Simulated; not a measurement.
What each rung costs, and what it gives

Saddle point of CH10OSi2, closed shell (CH₆OSi ([CH3][O][SiH3]) + SiH₄ → CH₈OSi₂ ([CH3][O][SiH2][SiH3]) + H₂; bonds formed: Si1–Si8, H2–H7; bonds broken: Si1–H2, H7–Si8), PBE0-D4/def2-TZVP structure:

Si1  (-0.161, -0.465, 0.161)
H2  (0.274, 1.189, -0.176)
O3  (-1.411, 0.161, 1.034)
C4  (-2.287, 1.166, 0.581)
H5  (-0.583, -0.806, -1.216)
H6  (0.189, -1.516, 1.153)
H7  (1.047, 0.555, -0.285)
Si8  (2.283, -0.965, -0.579)
H9  (-2.720, 0.916, -0.394)
H10  (-3.094, 1.265, 1.308)
H11  (-1.778, 2.132, 0.494)
H12  (2.058, -2.402, -0.910)
H13  (3.224, -0.909, 0.577)
H14  (2.958, -0.320, -1.747)
(Å)

Barriers are electronic and count from the start structure reached by relaxing down the imaginary mode.

Basis: as named in each row; cores frozen in the correlated methods. B3LYP uses VWN-RPA correlation. Extrapolation: Hartree–Fock as exp(−7.88 √X), correlation as X^−2.97.

Times are rough, for one single point on 8 threads of a shared host (Intel Xeon 6975P-C).

The estimate by CCSD(T) at an estimated basis limit (MP2 extrapolated from triple and quadruple zeta, plus CCSD(T) − MP2 in triple zeta) is 274.9 kJ/mol.

```
      method       basis  time (s)  barrier (kJ/mol)  method less estimate
          HF      STO-3G   under 1             658.0                 383.1
      PBE-D4      STO-3G   under 1             427.2                 152.2
       SPW92    def2-SVP   under 1             192.6                 -82.4
      PBE-D4    def2-SVP   under 1             225.4                 -49.5
    B3LYP-D4       6-31G   under 1             320.1                  45.2
     PBE0-D4    def2-SVP   under 1             251.3                 -23.7
       SPW92  def2-TZVPP   under 1             184.8                 -90.2
      PBE-D4  def2-TZVPP         1             216.3                 -58.6
     BLYP-D4  def2-TZVPP         1             251.5                 -23.5
    B3LYP-D4  def2-TZVPP         1             268.5                  -6.5
     PBE0-D4  def2-TZVPP         2             240.8                 -34.1
    BHLYP-D4  def2-TZVPP         2             298.4                  23.4
CAM-B3LYP-D4  def2-TZVPP         2             282.8                   7.8
     wB97M-V    def2-SVP         2             281.3                   6.4
   r2SCAN-D4  def2-TZVPP         2             239.3                 -35.6
     CCSD(T)    def2-SVP         2             310.4                  35.5
  r2SCAN0-D4  def2-TZVPP         2             256.0                 -18.9
      B2PLYP  def2-TZVPP         3             281.1                   6.2
  RPA on PBE  def2-TZVPP         3             285.2                  10.3
    PBE-QIDH  def2-TZVPP         3             267.2                  -7.8
     wB97X-V  def2-TZVPP         3             279.1                   4.1
     wB97M-V  def2-TZVPP         4             273.0                  -1.9
      B97M-V  def2-TZVPP         4             244.3                 -30.6
         MP2  def2-QZVPP        13             278.0                   3.0
     CCSD(T)  def2-TZVPP        35             281.4                   6.5
```

All methods are single points on the PBE0-D4 structures.

T1 diagnostic: at most 0.014.

Labels in which every atom is bracketed show which atoms are joined, not bond orders.
